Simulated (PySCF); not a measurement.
A GIAO shielding run with PySCF (density fitting, non-relativistic, gas phase) on `CCOc1ccccc1`, C8H10O:

```
{"job": {"kind": "nmr", "xc": "PBE0", "basis": "pcSseg-1"}, "charge": 0, "multiplicity": 1}
C      3.344439    -0.231382    -0.054964
C      1.969106     0.402440     0.086533
O      1.005292    -0.614656    -0.097220
C     -0.315433    -0.291709    -0.044569
C     -1.205722    -1.347194    -0.253103
C     -2.566609    -1.129039    -0.221181
C     -3.066353     0.142251     0.017479
C     -2.188088     1.188494     0.224327
C     -0.817993     0.982399     0.196073
H      4.115049     0.519988     0.091203
H      3.452148    -0.666179    -1.044624
H      3.467741    -1.018867     0.683270
H      1.859657     0.851083     1.084240
H      1.836134     1.190255    -0.668616
H     -0.799526    -2.329458    -0.437340
H     -3.243886    -1.954275    -0.384940
H     -4.131768     0.313065     0.042195
H     -2.566679     2.183241     0.410122
H     -0.157311     1.818794     0.363653
```

Hardware: 1 thread of an Arm Neoverse V1, shared host. The job also computes population analyses, field gradients, ring-centre shieldings.

Problem. How large is the calculation?

Solution. 66 electrons, 203 basis functions and 1045 auxiliary functions.

Problem. How long does it take?

Solution. 39 s of wall time, with 14 SCF cycles and 4 response iterations. Times on a shared host scatter by some tens of per cent.
